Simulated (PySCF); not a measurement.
trans-W(CS)2(CO)4, C₆O₄S₂W (singlet state).
SMILES: `[O+]#[C-]->[W](<-[C-]#[O+])(<-[C-]#[O+])(<-[C-]#[O+])(<-[C-]#[S+])<-[C-]#[S+]`

The closed-shell ground state was solved at several levels (PySCF, density fitting, gas phase). Isolated species at its PBE0-D3(BJ)/def2-SVP geometry, gas phase. Atoms past krypton carry effective core potentials; spin–orbit coupling is left out. The dipole stays under 0.02 D at every level.

```csv
level,basis functions,HOMO (eV),LUMO (eV),gap (eV)
CAM-B3LYP/def2-SVPD,301,-7.66,-1.96,5.70
PBE0/pcSseg-1 (def2-TZVP on W),258,-6.77,-2.86,3.91
```

Problem. What might B3LYP/pcSseg-1 (def2-TZVP on W) (258 basis functions) give for the same quantities?

Solution. HOMO -6.57 eV, LUMO -2.98 eV, gap 3.59 eV.

Problem. Over all these levels, which gives the widest orbital gap and which the narrowest?

Solution. CAM-B3LYP/def2-SVPD (range-separated hybrid) has the widest, 5.70 eV, and B3LYP/pcSseg-1 (def2-TZVP on W) (global hybrid, 20 % exact exchange) the narrowest, 3.59 eV. Functional and basis both differ between the two, so the spread mixes both effects.

Wall times with 13 atoms in the input: B3LYP/pcSseg-1 W:def2-TZVP NMR shielding, 56 s; PBE0/pcSseg-1 W:def2-TZVP NMR shielding, 76 s; TDDFT CAM-B3LYP/def2-SVPD, 11 min. They ran on one thread of Arm Neoverse V2. The times give a sense of scale, and aren't a controlled comparison. The hosts were shared with other jobs, which can slow a run.
